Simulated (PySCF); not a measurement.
F2, charge +1, doublet, at a GFN2-xTB geometry (a state made from the parent by changing its charge; the spin is typed, not shown lowest).

PySCF was given this input:
```python
from pyscf import gto, scf, dft

mol = gto.Mole()
mol.atom = '''
    F    -0.000000   -0.000000   -0.646774
    F     0.000000    0.000000    0.646774
'''
mol.basis = '6-311g**'
mol.charge = 1
mol.spin = 1
mol.verbose = 4
mol.build()

mf = dft.UKS(mol)
mf.xc = 'bhandhlyp'
mf.kernel()
mf.analyze()
```

Task: What HOMO energy does BHANDHLYP/6-311G** give?

Result: -26.88 eV

Task: Predict the <S^2> from BHANDHLYP/6-311G**.

Result: 0.756

These values belong to the state on which the SCF converged, which isn't shown to be the lowest.
